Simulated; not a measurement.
The numbers below are computed, except where a source is named.
Coulomb parameter of the 6d shell of the bohrium ion Bh+ in the model configuration [Rn] 5f14 6d3 7s2 7p1, as a second difference U = [E(n + 0.25) + E(n - 0.25) - 2 E(n)] / (0.25)^2 with all orbitals relaxed. "Bare": the charge of the atom changes with n. "Screened": the 7p shell takes up the change at fixed total charge, which measures U(6d,6d) + U(7p,7p) - 2 U(6d,7p). Code: a radial shooting solver on a logarithmic mesh with Libxc functionals. Model: Dirac Kohn-Sham, PBE, spin-unpolarised, spherical densities, point nucleus; open shells are shared between the two j in proportion to 2j + 1. Estimate both.

Answer. U(bare) = 9.400 eV, U(screened by 7p) = 1.420 eV.

Cost: 5 timed runs behind this needed 0.26 to 0.27 s of wall time each (median 0.27 s), on one thread (processor not recorded).
